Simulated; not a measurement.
Coupled-cluster diagnostics for LiB₇⁻.

Geometry of the doublet (B3LYP-D4/def2-SVPD):

```xyz
8

Li    1.018    0.822   -0.700
B    -0.195    1.574    1.688
B    -0.613   -1.019   -1.985
B     0.599    0.275    1.565
B     0.323   -1.432   -0.852
B    -1.029   -0.089   -0.829
B    -0.874    0.853    0.507
B     0.771   -0.983    0.607
```

Correlated methods freeze 7 core orbitals; core or outer-core shells of Li are correlated, in sets that lack core-valence functions. Another isomer (doublet) lies 1.61 eV lower at PBE0-D4/def2-TZVPD; other spin states weren't run for this one.

(1) Estimate the CCSD(T) correlation energy, the shares of MP2 and (T), T1 and the reference's ⟨S²⟩ for: charge -1, doublet, own geometry in def2-SVPD; and the rough time on 4 threads of Arm Neoverse V1 on a shared host.

Answers

(1) 
```csv
state,basis,correlation (eV),MP2 share (%),(T) share (%),T1,⟨S²⟩ (pure),wall time,remarks
"charge -1, doublet, own geometry",def2-SVPD,-18.070,85.9,7.6,0.056,1.97 (0.75),79 s,"flagged by the program, large T1, spin-contaminated"
```
Customary marks for T1 are 0.02 (closed shells), 0.045 (open shells) and about 0.05 (3d metals). T1 exceeds 0.02 in 1 of 1 rows and 0.045 in 1; the higher it lies, the less the single-reference result can be trusted.
